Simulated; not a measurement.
Stepwise reaction of `C=[CH][Al]([OH])[OH]` with hydrogen, as a gas-phase model of exchange steps in deposition or etching. ΔE in kJ/mol.

Computed with an electronic-structure code on PBE0-D4/def2-TZVP structures; ΔE is electronic, products minus reactants. CBS: MP2 limit from def2 TZ/QZ plus the TZ coupled-cluster correction, frozen cores. This one scheme is used for every species. DFT in def2-TZVPP. B3LYP here is the variant with VWN-RPA as its local correlation; programs differ in this. One conformer a species, not always the lowest.

```json
{"step": "2", "reaction": "`C=[CH][AlH][OH]` + H₂ → `C=[CH][AlH2]` + H₂O", "PBE-D4": "119.5", "B3LYP-D4": "124.9", "ωB97M-V": "122.8", "CCSD(T)/CBS": "122.1"}
```

Question: Give the row of step 1, `C=[CH][Al]([OH])[OH]` + H₂ → `C=[CH][AlH][OH]` + H₂O. (Best estimate.)

Answer: the program gave:
```json
{"step": "1", "reaction": "`C=[CH][Al]([OH])[OH]` + H₂ → `C=[CH][AlH][OH]` + H₂O", "PBE-D4": "115.1", "B3LYP-D4": "121.4", "ωB97M-V": "119.2", "CCSD(T)/CBS": "119.4"}
```

Question: By hand: ΔE of the 2 steps together at CCSD(T)/CBS.

Answer: (119.4) + (122.1) = 241.5 kJ/mol, or 120.8 kJ/mol a step.

In ΔE the steps differ by no more than 2.7 kJ/mol. All are uphill at CCSD(T)/CBS. PBE-D4 differs from CCSD(T)/CBS by -4.3 to -2.6 kJ/mol a step. Isolated molecules leave out the surface, adducts and barriers. Largest T1 diagnostic: 0.013.

Wall-clock times of runs on species here (2 to 10 atoms): PBE-D4/def2-TZVPP single point (5 runs), 0.1 to 11 s each on 2 to 4 threads; PBE0-D4/def2-TZVP vibrational analysis (4 runs), 0.15 s to 6.6 min each on 2 threads. They ran on AMD EPYC or Arm Neoverse V1 (where recorded). Some hosts were shared, and the program was a development build.
